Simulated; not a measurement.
Lv, configuration [Rn] 5f14 6d10 7s1.75 7p4 7d0.25 (fractional occupations, a model configuration).

All-electron calculation, scalar-relativistic Kohn-Sham, MS2 meta-GGA, spin-unpolarised, spherical densities, finite nucleus; meta-GGA in the generalised Kohn-Sham scheme; Fermi nuclear charge, rms radius 6.12 fm (estimated from 0.836 A^(1/3) + 0.57 fm). Program: a radial shooting solver on a logarithmic mesh with Libxc functionals.

Energy parts (eV):
| part | energy |
|---|---|
| total | -1405324.68 |
| kinetic | 1924519.75 |
| electron-nucleus | -3802509.08 |
| Hartree | 492452.30 |
| exchange-correlation | -19787.65 |

Orbitals (lengths in bohr, moments of r in powers of bohr; r(max) is where P^2 peaks; r(90%) holds 90 % of the orbital's charge):
1s: occ. 2; eigenvalue (eV) -212102.7; <r^4> 4.915e-08; r(max) 0.004742; <1/r> 206.4; r(90%) 0.0176
2s: occ. 2; eigenvalue (eV) -44007.64; <r^4> 5.813e-06; r(max) 0.03185; <1/r> 48.69; r(90%) 0.0611
2p: occ. 6; eigenvalue (eV) -32134.34; <r^4> 7.697e-06; r(max) 0.03032; <1/r> 32.97; r(90%) 0.0654
3s: occ. 2; eigenvalue (eV) -11913.14; <r^4> 0.0002092; r(max) 0.09299; <1/r> 17.13; r(90%) 0.149
3p: occ. 6; eigenvalue (eV) -8761.001; <r^4> 0.0003325; r(max) 0.1029; <1/r> 12.93; r(90%) 0.168
3d: occ. 10; eigenvalue (eV) -6991.165; <r^4> 0.0002728; r(max) 0.08574; <1/r> 11.53; r(90%) 0.160
4s: occ. 2; eigenvalue (eV) -3478.485; <r^4> 0.003883; r(max) 0.2066; <1/r> 7.446; r(90%) 0.307
4p: occ. 6; eigenvalue (eV) -2460.530; <r^4> 0.006646; r(max) 0.2345; <1/r> 5.907; r(90%) 0.352
4d: occ. 10; eigenvalue (eV) -1787.107; <r^4> 0.008133; r(max) 0.2377; <1/r> 5.257; r(90%) 0.372
4f: occ. 14; eigenvalue (eV) -1182.215; <r^4> 0.007230; r(max) 0.1999; <1/r> 4.880; r(90%) 0.363
5s: occ. 2; eigenvalue (eV) -942.2654; <r^4> 0.05477; r(max) 0.4101; <1/r> 3.533; r(90%) 0.593
5p: occ. 6; eigenvalue (eV) -601.8125; <r^4> 0.1035; r(max) 0.4750; <1/r> 2.840; r(90%) 0.696
5d: occ. 10; eigenvalue (eV) -353.0195; <r^4> 0.1730; r(max) 0.5209; <1/r> 2.435; r(90%) 0.793
6s: occ. 2; eigenvalue (eV) -192.6473; <r^4> 0.8635; r(max) 0.8007; <1/r> 1.645; r(90%) 1.18
5f: occ. 14; eigenvalue (eV) -128.0425; <r^4> 0.3600; r(max) 0.5657; <1/r> 2.020; r(90%) 0.955
6p: occ. 6; eigenvalue (eV) -96.5509; <r^4> 2.156; r(max) 0.9737; <1/r> 1.260; r(90%) 1.49
6d: occ. 10; eigenvalue (eV) -28.4868; <r^4> 7.873; r(max) 1.213; <1/r> 0.9233; r(90%) 2.06
7s: occ. 1.75; eigenvalue (eV) -23.2632; <r^4> 26.79; r(max) 1.737; <1/r> 0.6622; r(90%) 2.80
7p: occ. 4; eigenvalue (eV) -6.6870; <r^4> 159.5; r(max) 2.468; <1/r> 0.4249; r(90%) 4.38
7d: occ. 0.25; eigenvalue (eV) -0.2595; <r^4> 397600; r(max) 21.84; <1/r> 0.05403; r(90%) 31.1

The highest occupied level is 7d at -0.259 eV. Summed over all electrons, <r^2> = 225.1 bohr^2, which gives a Langevin (diamagnetic) susceptibility term of -178 x 10^-6 cm^3/mol. The density falls to 0.001 e/bohr^3 at r = 4.82 bohr.

Run on one thread of a shared host, so times are rough (Arm Neoverse V1): 0.3 s of CPU time, 0.3 s wall, 20 iterations on 2440 mesh points.
